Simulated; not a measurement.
Polarisability of neutral actinium, [Rn] 6d1 7s2, at imaginary frequency. Method: scalar-relativistic Kohn-Sham, LDA (Slater exchange, VWN5 correlation), spin-unpolarised, spherical densities, finite nucleus; Fermi nuclear charge, rms radius 5.6697 fm; computed with a radial shooting solver on a logarithmic mesh with Libxc functionals. Response by self-consistent Sternheimer equations with the Hartree and adiabatic LDA kernel, the relativistic mass of each level held fixed and spin-orbit coupling left out.

w (hartree),alpha1(iw) (bohr^3)
0.00266,185.3
0.0143,181.5
0.0360,165.5
0.0697,135.8
0.118,98.37
0.186,64.18
0.280,39.93
0.413,24.77
0.605,15.46
0.892,9.469
1.35,5.490
2.12,2.924
3.59,1.373
6.94,0.5007
17.5,0.1128

Static values: alpha1 = 185.5 bohr^3 (27.49 angstrom^3; uncoupled 381.4). C6 = 3386, triple-dipole C9 = 433100 atomic units. One-pole (London) frequency 4 C6 / (3 alpha1^2) = 0.131 hartree, against 0.087 for minus the highest occupied eigenvalue. Recommended static value: 203 bohr^3 (Schwerdtfeger and Nagle, 2023 table).

Beside tabulated values, note that spin-unpolarised runs miss the spin-polarisation part of the exchange energy of open shells.

The calculation behind this took 1.3 s of wall time on one thread (processor not recorded).
